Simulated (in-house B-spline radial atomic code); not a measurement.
Orbital energies and mean radii along the 30-electron series, configuration [Ar] 3d10 4s2. The effective charge is n√(-2ε), a non-relativistic measure. Computed with a radial B-spline atomic code at the basis-set limit: non-relativistic Hartree-Fock, average of the configuration, point nuclei.

For ions that NIST doesn't list, the configuration is carried over from the isoelectronic series.

This level leaves out relativity, spin-orbit splitting included, which matters for heavy ions.

```json
{"ion": "Rf74+", "Z": "104", "energy of 2p (Eh)": "-1017.54", "mean radius of 2p (bohr)": "0.050838", "energy of 3p (Eh)": "-387.77", "mean radius of 3p (bohr)": "0.1371", "energy of 2s (Eh)": "-1042.04", "mean radius of 2s (bohr)": "0.060324", "energy of 1s (Eh)": "-4977.78", "mean radius of 1s (bohr)": "0.014525", "effective charge of 2p": "90.224"}
{"ion": "Db75+", "Z": "105", "energy of 2p (Eh)": "-1040.17", "mean radius of 2p (bohr)": "0.050327", "energy of 3p (Eh)": "-397.14", "mean radius of 3p (bohr)": "0.13561", "energy of 2s (Eh)": "-1064.93", "mean radius of 2s (bohr)": "0.059725", "energy of 1s (Eh)": "-5077.8", "mean radius of 1s (bohr)": "0.014386", "effective charge of 2p": "91.222"}
{"ion": "Sg76+", "Z": "106", "energy of 2p (Eh)": "-1063.05", "mean radius of 2p (bohr)": "0.049827", "energy of 3p (Eh)": "-406.63", "mean radius of 3p (bohr)": "0.13416", "energy of 2s (Eh)": "-1088.07", "mean radius of 2s (bohr)": "0.059138", "energy of 1s (Eh)": "-5178.81", "mean radius of 1s (bohr)": "0.014249", "effective charge of 2p": "92.219"}
{"ion": "Bh77+", "Z": "107", "energy of 2p (Eh)": "-1086.18", "mean radius of 2p (bohr)": "0.049336", "energy of 3p (Eh)": "-416.23", "mean radius of 3p (bohr)": "0.13273", "energy of 2s (Eh)": "-1111.47", "mean radius of 2s (bohr)": "0.058562", "energy of 1s (Eh)": "-5280.83", "mean radius of 1s (bohr)": "0.014115", "effective charge of 2p": "93.217"}
{"ion": "Hs78+", "Z": "108", "energy of 2p (Eh)": "-1109.56", "mean radius of 2p (bohr)": "0.048855", "energy of 3p (Eh)": "-425.93", "mean radius of 3p (bohr)": "0.13133", "energy of 2s (Eh)": "-1135.11", "mean radius of 2s (bohr)": "0.057998", "energy of 1s (Eh)": "-5383.84", "mean radius of 1s (bohr)": "0.013984", "effective charge of 2p": "94.215"}
{"ion": "Mt79+", "Z": "109", "energy of 2p (Eh)": "-1133.19", "mean radius of 2p (bohr)": "0.048384", "energy of 3p (Eh)": "-435.75", "mean radius of 3p (bohr)": "0.12997", "energy of 2s (Eh)": "-1159", "mean radius of 2s (bohr)": "0.057444", "energy of 1s (Eh)": "-5487.85", "mean radius of 1s (bohr)": "0.013855", "effective charge of 2p": "95.213"}
{"ion": "Ds80+", "Z": "110", "energy of 2p (Eh)": "-1157.08", "mean radius of 2p (bohr)": "0.047921", "energy of 3p (Eh)": "-445.68", "mean radius of 3p (bohr)": "0.12863", "energy of 2s (Eh)": "-1183.15", "mean radius of 2s (bohr)": "0.0569", "energy of 1s (Eh)": "-5592.87", "mean radius of 1s (bohr)": "0.013728", "effective charge of 2p": "96.211"}
{"ion": "Rg81+", "Z": "111", "energy of 2p (Eh)": "-1181.21", "mean radius of 2p (bohr)": "0.047467", "energy of 3p (Eh)": "-455.72", "mean radius of 3p (bohr)": "0.12732", "energy of 2s (Eh)": "-1207.54", "mean radius of 2s (bohr)": "0.056367", "energy of 1s (Eh)": "-5698.88", "mean radius of 1s (bohr)": "0.013604", "effective charge of 2p": "97.209"}
{"ion": "Cn82+", "Z": "112", "energy of 2p (Eh)": "-1205.59", "mean radius of 2p (bohr)": "0.047021", "energy of 3p (Eh)": "-465.88", "mean radius of 3p (bohr)": "0.12603", "energy of 2s (Eh)": "-1232.18", "mean radius of 2s (bohr)": "0.055844", "energy of 1s (Eh)": "-5805.89", "mean radius of 1s (bohr)": "0.013481", "effective charge of 2p": "98.207"}
{"ion": "Fl84+", "Z": "114", "energy of 2p (Eh)": "-1255.1", "mean radius of 2p (bohr)": "0.046155", "energy of 3p (Eh)": "-486.52", "mean radius of 3p (bohr)": "0.12354", "energy of 2s (Eh)": "-1282.22", "mean radius of 2s (bohr)": "0.054825", "energy of 1s (Eh)": "-6022.92", "mean radius of 1s (bohr)": "0.013243", "effective charge of 2p": "100.2"}
{"ion": "Mc85+", "Z": "115", "energy of 2p (Eh)": "-1280.23", "mean radius of 2p (bohr)": "0.045734", "energy of 3p (Eh)": "-497", "mean radius of 3p (bohr)": "0.12233", "energy of 2s (Eh)": "-1307.62", "mean radius of 2s (bohr)": "0.05433", "energy of 1s (Eh)": "-6132.94", "mean radius of 1s (bohr)": "0.013128", "effective charge of 2p": "101.2"}
{"ion": "Lv86+", "Z": "116", "energy of 2p (Eh)": "-1305.61", "mean radius of 2p (bohr)": "0.04532", "energy of 3p (Eh)": "-507.6", "mean radius of 3p (bohr)": "0.12114", "energy of 2s (Eh)": "-1333.26", "mean radius of 2s (bohr)": "0.053844", "energy of 1s (Eh)": "-6243.95", "mean radius of 1s (bohr)": "0.013014", "effective charge of 2p": "102.2"}
{"ion": "Ts87+", "Z": "117", "energy of 2p (Eh)": "-1331.25", "mean radius of 2p (bohr)": "0.044914", "energy of 3p (Eh)": "-518.31", "mean radius of 3p (bohr)": "0.11998", "energy of 2s (Eh)": "-1359.15", "mean radius of 2s (bohr)": "0.053366", "energy of 1s (Eh)": "-6355.96", "mean radius of 1s (bohr)": "0.012902", "effective charge of 2p": "103.2"}
{"ion": "Og88+", "Z": "118", "energy of 2p (Eh)": "-1357.13", "mean radius of 2p (bohr)": "0.044515", "energy of 3p (Eh)": "-529.13", "mean radius of 3p (bohr)": "0.11884", "energy of 2s (Eh)": "-1385.3", "mean radius of 2s (bohr)": "0.052896", "energy of 1s (Eh)": "-6468.98", "mean radius of 1s (bohr)": "0.012792", "effective charge of 2p": "104.2"}
```

(1) How does the screening of 2p change?

Results:

(1) Z less the effective charge goes from 13.78 at Z = 104 to 13.80 at Z = 118.

Timing: 14 timed runs behind this needed 0.03 to 0.11 s of wall time each (median 0.05 s), on one thread (processor not recorded).
